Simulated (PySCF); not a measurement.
Highest harmonic wavenumber (cm⁻¹) of eight boron compounds: PBE-D3(BJ) beside PBE0-D3(BJ), computed with PySCF for isolated molecules in the bases named; differences from unrounded values. The eight are the first of their class met in an unordered collection, after screening for sound electronic states; none was chosen by its value. Each level has its own optimised geometry.

```tsv
molecule	basis	PBE0-D3(BJ)	PBE-D3(BJ)	difference
B(CCH)(Cl)(Me) (C3H4BCl), SMILES C#CB(C)Cl	def2-SVP	3476	3393	-84
B(F)(NMe2)(SH) (C2H7BFNS), SMILES CN(C)B(F)S	def2-SVP	3195	3102	-93
C2H5BClFO, SMILES C(OB(Cl)F)C	def2-SVP	3171	3080	-91
B(Cl)3(NH3) (BCl3H3N), SMILES ClB(Cl)Cl.N (of its parts, which are bonded in the computed structure), neutral, multiplicity 1	def2-SVP	3592	3468	-124
B(H)(Cl)(OEt) (C2H6BClO), SMILES CCOBCl	def2-SVP	3170	3079	-91
B(F)(Me)(SeH) (CH₄BFSe), SMILES CB(F)[SeH]	def2-SVP	3187	3097	-90
B(F)2(iPr) (C3H7BF2), SMILES CC(C)B(F)F	def2-SVP	3158	3068	-90
B(OH)2(OEt) (C2H7BO3), SMILES CCOB(O)O	def2-SVP	3964	3794	-170
```

PBE-D3(BJ) lies below PBE0-D3(BJ) in 8 and above it in 0 of the eight; the mean signed difference is -104 and the largest -170 cm⁻¹.
